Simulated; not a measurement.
Basis-set extrapolation for CH$_{9}$N$_{3}$Si (`C[Si](N)(N)N`) (PBE0-D4/def2-TZVP geometry, frozen core). Multiplicity 1, RHF reference.

```json
{"": "HF", "def2-TZVPP": "-495.615317", "def2-QZVPP": "-495.635458"}
{"": "MP2 correlation", "def2-TZVPP": "-0.948993", "def2-QZVPP": "-1.016834"}
{"": "CCSD(T) correlation", "def2-TZVPP": "-1.029132", "def2-QZVPP": "not run"}
```

Energies in hartree. Use E(X) = E(∞) + A·exp(−7.88·√X) for Hartree–Fock and E(X) = E(∞) + B·X^(−2.97) for correlation, with X = 3 and 4, and add CCSD(T) minus MP2 of the smaller set to the MP2 limit.

**Question.** What is the CCSD(T) energy at the basis-set limit?

**Answer.** HF limit: -495.635458 + (-0.020141) × 0.13774 = -495.63823. MP2 limit: -1.016834 + (-0.067841) × 0.74074 = -1.06709. Higher-order term: -1.029132 − (-0.948993) = -0.08014. Total: -496.78546 hartree, 370.2 kJ/mol below CCSD(T)/def2-TZVPP.

Wall-clock times of runs on this molecule (14 atoms): PBE0-D4/def2-TZVPP single point, 2.9 s; PBE0-D4/def2-TZVP vibrational analysis, 2.9 min. They ran on 4 threads of Intel Xeon at 2.8 GHz. The hosts were shared, and the program was a development build.
